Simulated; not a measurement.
Reactions of BrH$_{4}$NOSi, SMILES `N[SiH](O)Br`.

Program: an electronic-structure code. Geometries: PBE0-D4/def2-TZVP. ΔE: electronic, gas phase. CCSD(T)/CBS adds triple-zeta CCSD(T) − MP2 to the extrapolated MP2 energy (def2 sets, frozen cores). This one scheme is used for every species, atoms too. Functionals use def2-TZVPP. No spin–orbit coupling; open shells (•) take unrestricted orbitals. Spin–orbit coupling would lower the free atoms: clearly for Br. def2 core potentials past Kr. Bonds to Br, Se, Sn are less sure, by a few kJ/mol each and by 10 to 20 or more in all where they break to atoms, as the def2 sets lack core-valence functions. Scalar relativity is left out up to krypton. Each species was taken in one conformer, which may not be the lowest.

```json
{"reaction": "`N[SiH](O)Br` + NH₃ → `N[SiH](N)O` + HBr", "r2SCAN-D4 (kcal/mol)": "9.5", "MP2/CBS(def2) (kcal/mol)": "10.4"}
{"reaction": "`N[SiH](O)Br` + `[CH3][SnH3]` → `N[SiH](O)[SnH3]` + `CBr`", "r2SCAN-D4 (kcal/mol)": "32.4", "MP2/CBS(def2) (kcal/mol)": "35.4"}
{"reaction": "`N[SiH](O)Br` → NH₃ + `O[Si]Br`", "r2SCAN-D4 (kcal/mol)": "50.0", "MP2/CBS(def2) (kcal/mol)": "51.8"}
{"reaction": "`N[SiH](O)Br` → Br• + `N[SiH]O`•", "r2SCAN-D4 (kcal/mol)": "103.5", "MP2/CBS(def2) (kcal/mol)": "112.9"}
{"reaction": "`N[SiH](O)Br` + `N[SiH](F)[Si](N)(O)O` → `N[SiH](O)[Si](N)(O)O` + `N[SiH](F)Br`", "r2SCAN-D4 (kcal/mol)": "1.6", "MP2/CBS(def2) (kcal/mol)": "1.3"}
{"reaction": "`N[SiH](O)Br` + `N[SiH](N)F` → `N[Si@H](O)N[Si@@H](N)F` + HBr", "r2SCAN-D4 (kcal/mol)": "5.4", "MP2/CBS(def2) (kcal/mol)": "6.8"}
{"reaction": "`N[SiH](O)Br` + `CO[SiH](N)[SiH3]` → `N[Si](N)(O)Br` + `CO[SiH2][SiH3]`", "r2SCAN-D4 (kcal/mol)": "-3.2", "MP2/CBS(def2) (kcal/mol)": "-2.8"}
{"reaction": "`N[SiH](O)Br` + H₂Se → `N[SiH]([SeH])Br` + H₂O", "r2SCAN-D4 (kcal/mol)": "10.4", "MP2/CBS(def2) (kcal/mol)": "7.8"}
{"reaction": "`N[SiH](O)Br` + `BB[O][AlH2]` → `O[SiH](Br)[O][AlH2]` + `BBN`", "r2SCAN-D4 (kcal/mol)": "-18.0", "MP2/CBS(def2) (kcal/mol)": "-18.0"}
{"reaction": "`N[SiH](O)Br` + `[OH][Al]([SH])[Cl]` → `N[SiH](Cl)Br` + `[OH][Al]([OH])[SH]`", "r2SCAN-D4 (kcal/mol)": "9.8", "MP2/CBS(def2) (kcal/mol)": "9.0"}
```

Q: Give the CCSD(T)/CBS values in the same order. (An estimate is asked.)

A: Computed: 9.2, 33.4, 48.0, 108.2, 1.3, 5.5, -2.9, 9.2, -17.9, 9.6 kcal/mol.

Largest T1 diagnostic: 0.014, for `N[SiH]O`•.

Wall times of runs on species here (2 to 15 atoms): PBE0-D4/def2-TZVPP single point (26 runs), 0.2 to 11 s each on 2 to 4 threads, plus one NVIDIA H100 GPU for 4 of the runs; r2SCAN-D4/def2-TZVPP single point (26 runs), 0.45 to 16 s each on 2 to 4 threads, plus one NVIDIA H100 GPU for 4 of the runs; PBE0-D4/def2-TZVP relaxation (26 runs), 0.8 to 95 s each on 2 to 4 threads, plus one NVIDIA H100 GPU for 4 of the runs; PBE0-D4/def2-TZVP vibrational analysis (19 runs), 0.8 s to 2.9 min each on 2 to 4 threads. They ran on various AMD EPYC, Arm Neoverse and Intel Xeon processors (where recorded). Some hosts and some GPUs were shared, so the times are rough. The program was a development build.
